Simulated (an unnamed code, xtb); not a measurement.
One start relaxed at several levels (xtb for GFN2-xTB, else the unnamed code in def2-TZVP; the unnamed code runs restricted): GaCl2(CH3), start shape: trigonal planar.

```xyz
7

Ga    -0.8126     0.4950    -0.1061
Cl    -0.9293     2.1226    -1.6000
Cl    -2.5736     0.0113     1.1427
C      0.8473    -0.5161     0.1106
H      0.8386    -1.3773    -0.5576
H      1.6966     0.1225    -0.1318
H      0.9330    -0.8580     1.1420
```
Charge 0, spin multiplicity 1.

Bonds are judged by distance (1.2 times the sum of covalent radii, 1.32 for bridging hydrogen, 1.5 where pieces are held stiffly; atoms across a flat four-ring of two O, N, S or halogen bridges, and doubly bridged s-block atoms, are not joined).

```csv
level,first stationary point,lowering from it (kcal/mol),final structure,point group,Cl–Ga bonds (Å),C–Ga bonds (Å),C–H bonds (Å),lowest mode (cm⁻¹),"rough cost (core-s, shared machine)"
GFN2-xTB,very flat minimum (lowest mode 7i cm⁻¹; its symmetry is not resolved),0.0,"same bonds, trigonal planar",Cs,2.099,2.040,1.091 to 1.092,7i,-
PBE,not proven a minimum (small imaginary modes left: 14i cm⁻¹),0.0,"same bonds, trigonal planar",Cs,2.157,1.959,1.096 to 1.099,14i,100
PBE0,not proven a minimum (small imaginary modes left: 11i cm⁻¹),0.0,"same bonds, trigonal planar",Cs,2.139,1.945,1.090 to 1.092,11i,400
```
